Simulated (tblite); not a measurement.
CH7N2Si (doublet state).
Geometry (GFN2-xTB, Å), atoms numbered from 1 in this order:
```
atom  x, y, z in Å
C1    -0.9898   -1.0432    0.6792
Si2    0.3584    0.2979    0.4976
N3     1.7638   -0.1107   -0.4242
N4    -0.3644    1.5645   -0.4491
H5    -1.8556   -0.6675    1.2148
H6    -0.6178   -1.9105    1.2162
H7    -1.3220   -1.3723   -0.3041
H8     1.6715   -0.1458   -1.4314
H9     2.3470   -0.8659   -0.1041
H10   -1.2291    1.9667   -0.1270
H11    0.2436    2.2894   -0.7940
```

Level: GFN2-xTB in tblite, geometry and Hessian alike; calculated harmonic values, unscaled, isolated species. Errors from tens to a few hundred cm⁻¹ against measured bands are possible. One conformer, not necessarily the lowest. Open shells enter through the occupations alone, without spin polarisation, and single modes of such species can be off by tens of per cent.

Harmonic wavenumbers (cm⁻¹): 113.2, 168.6, 185.6, 201.8, 226.7, 254.0, 488.4, 556.2, 678.4, 773.2, 791.3, 804.9, 818.8, 886.8, 915.3, 1359.5, 1488.6, 1499.2, 1509.7, 1525.7, 2992.3, 3043.9, 3048.8, 3383.8, 3482.3, 3507.0, 3519.7.

A = 6730, B = 5483, C = 3412 MHz; mass 75.038 u (most abundant isotopes); point group C1, symmetry number 1; spin multiplicity 2.

**Question.** Zero-point energy?

**Answer.** Half the sum of the wavenumbers: 19112 cm⁻¹ = 54.64 kcal/mol.

**Question.** What is S at 273.15 K and 1 bar for an ideal gas of classical rigid rotors and harmonic oscillators?

**Answer.** Translation 38.45, rotation 25.09, vibration 14.85, spin (R ln 2) 1.38: S = 79.8 cal/(mol K).

**Question.** And Cp and H(273.15 K) − H(0)?

**Answer.** Cp = 25.04 cal/(mol K), of which vibrations give 17.09 (their classical limit is 27 R = 53.7); H(273.15 K) − H(0) = 4.52 kcal/mol without the zero-point energy, 2.35 from vibrations.

**Question.** How do the functions run with temperature in this model?

**Answer.** 
| T (K) | S (cal/(mol K)) | Cp (cal/(mol K)) | H − H(0) (kcal/mol) | G − H(0) (kcal/mol) | ln q(vib) |
| --- | --- | --- | --- | --- | --- |
| 50 | 52.0 | 9.9 | 0.42 | -2.18 | 0.06 |
| 100 | 60.4 | 14.7 | 1.04 | -5.00 | 0.51 |
| 298.15 | 82.0 | 26.3 | 5.17 | -19.29 | 3.53 |
| 373.15 | 88.3 | 29.9 | 7.28 | -25.68 | 4.71 |
| 500 | 97.7 | 34.6 | 11.38 | -37.49 | 6.65 |
| 750 | 113.1 | 41.2 | 20.91 | -63.92 | 10.18 |
| 1000 | 125.6 | 45.8 | 31.81 | -93.81 | 13.35 |

q(vib) and H(0) count from the zero-point level.

**Question.** What must be added to the electronic energy to get the Gibbs energy at 273.15 K and 1 bar?

**Answer.** ZPE + [H(273.15 K) − H(0)] − T·S = 54.64 + 4.52 − 21.79 = 37.37 kcal/mol.

**Question.** Blend soft modes into free rotors: weight 1/[1 + (100 cm⁻¹/ν̃)⁴] for the oscillator and the rest for a rotor with moment μB/(μ + B), μ = h/(8π²ν), B = 10⁻⁴⁴ kg m². What vibrational entropy results?

**Answer.** 14.72 cal/(mol K) in place of 14.85, which changes −T·S at 273.15 K by +0.04 kcal/mol.

**Question.** Which modes carry the vibrational entropy at 273.15 K?

**Answer.** 113.2 cm⁻¹: 3.04; 168.6 cm⁻¹: 2.29; 185.6 cm⁻¹: 2.11; 201.8 cm⁻¹: 1.96; 226.7 cm⁻¹: 1.75; 254.0 cm⁻¹: 1.55 cal/(mol K); the other 21 give 2.15 together.

Hindered rotation and anharmonicity are outside this model. Other conformers, if any are populated, would add a mixing term that is left out. The structure is chiral; the term R ln 2 for an equal mix with its mirror image is left out.

Time and hardware: the GFN2-xTB harmonic vibrations run behind this (11 atoms in its input) took 0.19 s on one thread of Arm Neoverse V1. The host was shared with other jobs.
